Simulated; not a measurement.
Molecular dynamics of CH$_{10}$FNOSi

Input:

```yaml
crystal:
  periodic: [false, false, false]
  atoms:
    - { symbol: Si, position_ang: [-0.346, 0.9373, 0.1735] }
    - { symbol: H, position_ang: [0.0617, -0.8895, 0.1165] }
    - { symbol: O, position_ang: [-1.2961, 1.0199, -1.1605] }
    - { symbol: C, position_ang: [-0.9902, 0.9101, -2.5129] }
    - { symbol: H, position_ang: [0.9152, 1.5667, -0.1912] }
    - { symbol: H, position_ang: [-1.4628, 1.2294, 1.0415] }
    - { symbol: H, position_ang: [0.9575, -0.4521, 2.1625] }
    - { symbol: F, position_ang: [0.5945, 0.6729, 1.9228] }
    - { symbol: H, position_ang: [0.5001, -1.4802, 0.771] }
    - { symbol: "N", position_ang: [1.1206, -1.7552, 1.9284] }
    - { symbol: H, position_ang: [-0.5955, -0.0846, -2.742] }
    - { symbol: H, position_ang: [-0.2437, 1.655, -2.805] }
    - { symbol: H, position_ang: [-1.9028, 1.0737, -3.0878] }
    - { symbol: H, position_ang: [2.0797, -2.0457, 1.834] }
    - { symbol: H, position_ang: [0.608, -2.3578, 2.5493] }
magnetization:
  spin_polarized: true
basis:
  gaussian: { orbitals: STO-3G }
hamiltonian:
  xc: hf
md:
  timestep: 0.5
  n_steps: 150
  ensemble: nve
  temperature: 100.0
  initial_velocities: maxwell_boltzmann
  seed: 964799
```

Command:

```bash
$ dft run input.yaml --threads 1 --pin off --max-ram 2048MiB --backend cpu --events-out ev --progress --plain --runs-dir out
```

It starts from a rough guess of a transition structure, not a stationary point.

Output, in part (one step line in 3, the closing report, with atoms numbered from 0):

```
md step     0: t =     0.00 fs  T =   100.0 K  F+E_penalty+E_count = -15081.66681628 eV  E_kin = 0.168038 eV  conserved = -15081.49877828 eV  (30 SCF iters)
md step     3: t =     1.50 fs  T =   389.6 K  F+E_penalty+E_count = -15082.15086725 eV  E_kin = 0.654673 eV  conserved = -15081.49619381 eV  (29 SCF iters)
md step     6: t =     3.00 fs  T =  1253.9 K  F+E_penalty+E_count = -15083.61301224 eV  E_kin = 2.107032 eV  conserved = -15081.50598066 eV  (25 SCF iters)
md step     9: t =     4.50 fs  T =  1737.0 K  F+E_penalty+E_count = -15084.46763019 eV  E_kin = 2.918877 eV  conserved = -15081.54875359 eV  (25 SCF iters)
md step    12: t =     6.00 fs  T =  1110.5 K  F+E_penalty+E_count = -15083.37645382 eV  E_kin = 1.866133 eV  conserved = -15081.51032113 eV  (24 SCF iters)
md step    15: t =     7.50 fs  T =  1285.2 K  F+E_penalty+E_count = -15083.67850461 eV  E_kin = 2.159632 eV  conserved = -15081.51887225 eV  (25 SCF iters)
md step    18: t =     9.00 fs  T =  1245.5 K  F+E_penalty+E_count = -15083.60993993 eV  E_kin = 2.092901 eV  conserved = -15081.51703868 eV  (27 SCF iters)
md step    21: t =    10.50 fs  T =  1068.5 K  F+E_penalty+E_count = -15083.29805199 eV  E_kin = 1.795516 eV  conserved = -15081.50253603 eV  (28 SCF iters)
md step    24: t =    12.00 fs  T =  1264.7 K  F+E_penalty+E_count = -15083.64137582 eV  E_kin = 2.125220 eV  conserved = -15081.51615625 eV  (28 SCF iters)
md step    27: t =    13.50 fs  T =   849.2 K  F+E_penalty+E_count = -15082.94819847 eV  E_kin = 1.427043 eV  conserved = -15081.52115505 eV  (27 SCF iters)
md step    30: t =    15.00 fs  T =   888.4 K  F+E_penalty+E_count = -15083.00369220 eV  E_kin = 1.492907 eV  conserved = -15081.51078504 eV  (26 SCF iters)
md step    33: t =    16.50 fs  T =  1743.9 K  F+E_penalty+E_count = -15084.45690913 eV  E_kin = 2.930442 eV  conserved = -15081.52646751 eV  (25 SCF iters)
md step    36: t =    18.00 fs  T =  1361.8 K  F+E_penalty+E_count = -15083.80716352 eV  E_kin = 2.288309 eV  conserved = -15081.51885501 eV  (26 SCF iters)
md step    39: t =    19.50 fs  T =   626.6 K  F+E_penalty+E_count = -15082.54292337 eV  E_kin = 1.052947 eV  conserved = -15081.48997687 eV  (26 SCF iters)
md step    42: t =    21.00 fs  T =  1417.9 K  F+E_penalty+E_count = -15083.91154903 eV  E_kin = 2.382569 eV  conserved = -15081.52898038 eV  (25 SCF iters)
md step    45: t =    22.50 fs  T =  1730.5 K  F+E_penalty+E_count = -15084.43099125 eV  E_kin = 2.907869 eV  conserved = -15081.52312203 eV  (25 SCF iters)
md step    48: t =    24.00 fs  T =  1377.9 K  F+E_penalty+E_count = -15083.83045595 eV  E_kin = 2.315478 eV  conserved = -15081.51497766 eV  (26 SCF iters)
md step    51: t =    25.50 fs  T =  1200.6 K  F+E_penalty+E_count = -15083.53459449 eV  E_kin = 2.017546 eV  conserved = -15081.51704895 eV  (27 SCF iters)
md step    54: t =    27.00 fs  T =   799.4 K  F+E_penalty+E_count = -15082.84471477 eV  E_kin = 1.343380 eV  conserved = -15081.50133518 eV  (28 SCF iters)
md step    57: t =    28.50 fs  T =  1000.1 K  F+E_penalty+E_count = -15083.17984030 eV  E_kin = 1.680610 eV  conserved = -15081.49923014 eV  (27 SCF iters)
md step    60: t =    30.00 fs  T =  1803.6 K  F+E_penalty+E_count = -15084.55959758 eV  E_kin = 3.030753 eV  conserved = -15081.52884493 eV  (26 SCF iters)
md step    63: t =    31.50 fs  T =  1587.1 K  F+E_penalty+E_count = -15084.20513578 eV  E_kin = 2.666997 eV  conserved = -15081.53813878 eV  (44 SCF iters)
md step    66: t =    33.00 fs  T =   844.0 K  F+E_penalty+E_count = -15082.89644003 eV  E_kin = 1.418281 eV  conserved = -15081.47815854 eV  (25 SCF iters)
md step    69: t =    34.50 fs  T =  1958.6 K  F+E_penalty+E_count = -15084.84293051 eV  E_kin = 3.291141 eV  conserved = -15081.55178927 eV  (25 SCF iters)
md step    72: t =    36.00 fs  T =  1374.4 K  F+E_penalty+E_count = -15083.81636744 eV  E_kin = 2.309500 eV  conserved = -15081.50686716 eV  (27 SCF iters)
md step    75: t =    37.50 fs  T =   789.4 K  F+E_penalty+E_count = -15082.82418808 eV  E_kin = 1.326531 eV  conserved = -15081.49765692 eV  (29 SCF iters)
md step    78: t =    39.00 fs  T =  1116.0 K  F+E_penalty+E_count = -15083.38730222 eV  E_kin = 1.875235 eV  conserved = -15081.51206678 eV  (27 SCF iters)
md step    81: t =    40.50 fs  T =  1326.5 K  F+E_penalty+E_count = -15083.75877145 eV  E_kin = 2.228982 eV  conserved = -15081.52978938 eV  (26 SCF iters)
md step    84: t =    42.00 fs  T =  1561.3 K  F+E_penalty+E_count = -15084.13651869 eV  E_kin = 2.623537 eV  conserved = -15081.51298216 eV  (24 SCF iters)
md step    87: t =    43.50 fs  T =  1914.9 K  F+E_penalty+E_count = -15084.76254733 eV  E_kin = 3.217708 eV  conserved = -15081.54483885 eV  (25 SCF iters)
md step    90: t =    45.00 fs  T =   640.2 K  F+E_penalty+E_count = -15082.55762654 eV  E_kin = 1.075711 eV  conserved = -15081.48191570 eV  (26 SCF iters)
md step    93: t =    46.50 fs  T =  1192.8 K  F+E_penalty+E_count = -15083.51938144 eV  E_kin = 2.004326 eV  conserved = -15081.51505527 eV  (26 SCF iters)
md step    96: t =    48.00 fs  T =  2058.9 K  F+E_penalty+E_count = -15085.00060841 eV  E_kin = 3.459669 eV  conserved = -15081.54093986 eV  (25 SCF iters)
md step    99: t =    49.50 fs  T =  1134.6 K  F+E_penalty+E_count = -15083.40186859 eV  E_kin = 1.906619 eV  conserved = -15081.49524989 eV  (26 SCF iters)
md step   102: t =    51.00 fs  T =  1211.7 K  F+E_penalty+E_count = -15083.56362545 eV  E_kin = 2.036131 eV  conserved = -15081.52749454 eV  (27 SCF iters)
md step   105: t =    52.50 fs  T =  1277.4 K  F+E_penalty+E_count = -15083.66001133 eV  E_kin = 2.146510 eV  conserved = -15081.51350168 eV  (29 SCF iters)
md step   108: t =    54.00 fs  T =  1048.3 K  F+E_penalty+E_count = -15083.25714998 eV  E_kin = 1.761493 eV  conserved = -15081.49565692 eV  (28 SCF iters)
md step   111: t =    55.50 fs  T =  1746.6 K  F+E_penalty+E_count = -15084.45584760 eV  E_kin = 2.934915 eV  conserved = -15081.52093283 eV  (27 SCF iters)
md step   114: t =    57.00 fs  T =  1654.6 K  F+E_penalty+E_count = -15084.32343399 eV  E_kin = 2.780408 eV  conserved = -15081.54302600 eV  (25 SCF iters)
md step   117: t =    58.50 fs  T =  1013.9 K  F+E_penalty+E_count = -15083.19602850 eV  E_kin = 1.703775 eV  conserved = -15081.49225386 eV  (25 SCF iters)
md step   120: t =    60.00 fs  T =  2086.0 K  F+E_penalty+E_count = -15085.05479774 eV  E_kin = 3.505229 eV  conserved = -15081.54956918 eV  (25 SCF iters)
md step   123: t =    61.50 fs  T =  1351.9 K  F+E_penalty+E_count = -15083.77881642 eV  E_kin = 2.271627 eV  conserved = -15081.50718893 eV  (27 SCF iters)
md step   126: t =    63.00 fs  T =   636.3 K  F+E_penalty+E_count = -15082.55945095 eV  E_kin = 1.069165 eV  conserved = -15081.49028587 eV  (28 SCF iters)
md step   129: t =    64.50 fs  T =  1216.0 K  F+E_penalty+E_count = -15083.56374144 eV  E_kin = 2.043296 eV  conserved = -15081.52044544 eV  (26 SCF iters)
md step   132: t =    66.00 fs  T =  1417.4 K  F+E_penalty+E_count = -15083.89375709 eV  E_kin = 2.381734 eV  conserved = -15081.51202299 eV  (26 SCF iters)
md step   135: t =    67.50 fs  T =  1633.6 K  F+E_penalty+E_count = -15084.26229061 eV  E_kin = 2.745024 eV  conserved = -15081.51726700 eV  (25 SCF iters)
md step   138: t =    69.00 fs  T =  1595.2 K  F+E_penalty+E_count = -15084.22036701 eV  E_kin = 2.680587 eV  conserved = -15081.53977951 eV  (26 SCF iters)
md step   141: t =    70.50 fs  T =   753.9 K  F+E_penalty+E_count = -15082.75193213 eV  E_kin = 1.266792 eV  conserved = -15081.48514020 eV  (27 SCF iters)
md step   144: t =    72.00 fs  T =  1595.1 K  F+E_penalty+E_count = -15084.20440731 eV  E_kin = 2.680298 eV  conserved = -15081.52410886 eV  (26 SCF iters)
md step   147: t =    73.50 fs  T =  1812.1 K  F+E_penalty+E_count = -15084.57349236 eV  E_kin = 3.044966 eV  conserved = -15081.52852651 eV  (25 SCF iters)
md step   150: t =    75.00 fs  T =  1312.8 K  F+E_penalty+E_count = -15083.72901511 eV  E_kin = 2.205955 eV  conserved = -15081.52306061 eV  (46 SCF iters)
Total energy: -15083.72901511 eV, -554.3168171866 hartree
Atom 0 at    -0.686932     1.005786     0.112011 Å, force     3.136744    -3.970913     0.149504 eV/Å
Atom 1 at     0.498644    -0.232401    -0.223064 Å, force    -3.739657     3.810084     0.565043 eV/Å
Atom 2 at    -1.521543     1.154291    -1.333735 Å, force    -0.340570    -0.149125    -1.027499 eV/Å
Atom 3 at    -0.746592     1.041822    -2.540805 Å, force     0.295286     0.567791     1.960211 eV/Å
Atom 4 at    -0.282085     2.312450     0.506510 Å, force     0.514313    -0.064504    -0.283256 eV/Å
Atom 5 at    -1.646165     0.586239     1.126075 Å, force     0.580356    -0.025144    -0.857104 eV/Å
Atom 6 at     1.150508    -0.238068     1.968250 Å, force     1.419759    -7.565059     1.990866 eV/Å
Atom 7 at     0.997133     0.590429     1.757197 Å, force    -1.298751     7.677978    -1.206844 eV/Å
Atom 8 at     0.440803    -2.346187     1.701693 Å, force     2.262171     0.640740     1.518436 eV/Å
Atom 9 at     1.258886    -2.053035     2.344488 Å, force    -5.579694     3.950705    -5.090369 eV/Å
Atom 10 at    -0.090015     0.163556    -2.511576 Å, force    -0.183740    -0.089449    -0.405987 eV/Å
Atom 11 at    -0.087922     1.917809    -2.661595 Å, force    -0.211046    -0.175111    -0.287681 eV/Å
Atom 12 at    -1.433660     0.989949    -3.374718 Å, force    -0.106726    -0.136651    -0.519502 eV/Å
Atom 13 at     2.034040    -2.514339     2.038282 Å, force     4.159624    -2.719677    -1.334161 eV/Å
Atom 14 at     0.997556    -2.341823     3.213582 Å, force    -0.908069    -1.751665     4.828343 eV/Å
Dipole moment:     0.333879    -0.779839     0.305202 e Å
```

The run went to its last step. The conserved energy stayed within 3.6 meV per atom of its start (net change -1.6 meV per atom), so there is no drift, though single steps change it by up to 38 meV in the whole system, a sign of fast motions only just resolved. The system heated up, since it started high on the potential surface and ran downhill. A run of 0.075 ps of so small a system gives no equilibrium averages. The orbitals stay closed-shell, which can raise the energy where a bond breaks towards radicals; this wasn't checked here. Limits of this set-up: minimal basis.

The step under study would form Si1–F8, H7–N10, H2–H9 and break Si1–H2, H7–F8, H9–N10. These pairs go: Si1–F8 2.00 → 2.39 Å, H7–N10 1.33 → 1.86 Å, H2–H9 0.98 → 2.86 Å, Si1–H2 1.87 → 1.75 Å, H7–F8 1.21 → 0.87 Å, H9–N10 1.34 → 1.08 Å. In the last frame they stand as before the step (other bonds may differ from the relaxed reactants and products). These pairs come and go: their bonding changes 31 times, last at 72 of 75 fs, so the outcome isn't settled. It ends as CH6OSi + FH + H3N. Pairs count as bonded within 1.25 times the sum of covalent radii (0.12 Å more for H–H).

Last frame:

```xyz
15
Properties=species:S:1:pos:R:3
Si -0.687 1.006 0.112
H 0.499 -0.232 -0.223
O -1.522 1.154 -1.334
C -0.747 1.042 -2.541
H -0.282 2.312 0.506
H -1.646 0.586 1.126
H 1.151 -0.238 1.968
F 0.997 0.590 1.757
H 0.441 -2.346 1.702
N 1.259 -2.053 2.345
H -0.090 0.164 -2.512
H -0.088 1.918 -2.662
H -1.434 0.990 -3.375
H 2.034 -2.514 2.038
H 0.998 -2.342 3.214
```

Time of the run: 9.4 min on 1 CPU thread of a shared host.
